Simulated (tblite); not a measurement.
C4H11ClO2SSi.
Z-matrix (Å and degrees, GFN2-xTB geometry), rows numbered from 1:
```
C 
C   1  1.5087
C   2  1.5154  1  115.39
C   3  1.5284  2  110.64  1   160.31
Si  3  1.9240  2  113.54  1   -75.43
S   2  1.8182  1  106.20  3  -117.60
O   6  1.4298  2  110.72  1    48.41
O   6  1.4273  2  112.70  1  -176.88
Cl  6  2.0452  2  102.07  1   -63.96
H   1  1.0882  2  110.70  3  -178.80
H   1  1.0872  2  109.81  3    61.28
H   1  1.0887  2  110.39  3   -58.67
H   2  1.0924  1  111.80  3   129.74
H   3  1.0972  2  106.69  1    43.68
H   4  1.0908  3  111.08  2   -59.63
H   4  1.0876  3  110.19  2  -179.43
H   4  1.0869  3  110.64  2    60.72
H   5  1.4723  3  101.94  2   167.03
H   5  1.4538  3  111.96  2   -78.03
H   5  1.4598  3  111.10  2    53.04
```

Method: GFN2-xTB as coded in tblite; computed harmonic values from a numerical Hessian at the method's own geometry, unscaled. The method is semi-empirical: single wavenumbers can be off by several per cent or more. Modes of hydrogen on silicon can be 10 to 20 % off. One conformer, not necessarily the lowest.

Harmonic wavenumbers (cm⁻¹): 50.6, 88.8, 138.0, 161.0, 172.0, 203.9, 212.5, 244.3, 259.6, 266.0, 289.2, 315.4, 330.7, 369.5, 455.3, 493.3, 526.0, 544.9, 589.0, 633.0, 701.2, 737.5, 818.1, 833.2, 906.1, 986.6, 1004.6, 1038.3, 1077.4, 1094.7, 1126.0, 1151.9, 1176.5, 1239.5, 1270.4, 1280.9, 1310.8, 1407.8, 1423.7, 1471.6, 1482.0, 1501.9, 1506.8, 2209.1, 2302.5, 2360.2, 2904.6, 2937.3, 2995.8, 3026.0, 3038.3, 3039.2, 3052.7, 3057.3.

A = 1659, B = 743.7, C = 733.0 MHz; mass 185.994 u (most abundant isotopes); point group C1, symmetry number 1.

**Question.** Zero-point energy?

**Answer.** Half the sum of the wavenumbers: 31907 cm⁻¹ = 381.69 kJ/mol.

**Question.** What is S at 500 K and 1 bar for an ideal gas of classical rigid rotors and harmonic oscillators?

**Answer.** Translation 184.78, rotation 133.03, vibration 253.61: S = 571.4 J/(mol K).

**Question.** And Cp and H(500 K) − H(0)?

**Answer.** Cp = 272.69 J/(mol K), of which vibrations give 239.43 (their classical limit is 54 R = 449.0); H(500 K) − H(0) = 82.55 kJ/mol without the zero-point energy, 65.92 from vibrations.

**Question.** Which modes carry the vibrational entropy at 500 K?

**Answer.** 50.6 cm⁻¹: 24.34; 88.8 cm⁻¹: 19.68; 138.0 cm⁻¹: 16.05; 161.0 cm⁻¹: 14.79; 172.0 cm⁻¹: 14.25; 203.9 cm⁻¹: 12.87 J/(mol K); the other 48 give 151.64 together.

**Question.** How do the functions run with temperature in this model?

**Answer.** 
```
 T (K)  S (J/(mol K))  Cp (J/(mol K))  H − H(0) (kJ/mol)  G − H(0) (kJ/mol)  ln q(vib)
    50          251.6            53.7               2.02             -10.56       0.39
   100          300.3            90.8               5.64             -24.39       1.55
298.15          450.8           195.8              34.80             -99.61       8.03
373.15          498.3           227.6              50.70            -135.23      10.53
   750          694.8           335.1             159.12            -361.94      22.20
  1000          797.1           375.7             248.32            -548.79      29.01
```

q(vib) and H(0) count from the zero-point level.

**Question.** What must be added to the electronic energy to get the Gibbs energy at 500 K and 1 bar?

**Answer.** ZPE + [H(500 K) − H(0)] − T·S = 381.69 + 82.55 − 285.71 = 178.53 kJ/mol.

**Question.** Blend soft modes into free rotors: weight 1/[1 + (100 cm⁻¹/ν̃)⁴] for the oscillator and the rest for a rotor with moment μB/(μ + B), μ = h/(8π²ν), B = 10⁻⁴⁴ kg m². What vibrational entropy results?

**Answer.** 241.99 J/(mol K) in place of 253.61, which changes −T·S at 500 K by +5.81 kJ/mol.

Hindered rotation and anharmonicity are outside this model. Other conformers, if any are populated, would add a mixing term that is left out. The structure is chiral; the term R ln 2 for an equal mix with its mirror image is left out.
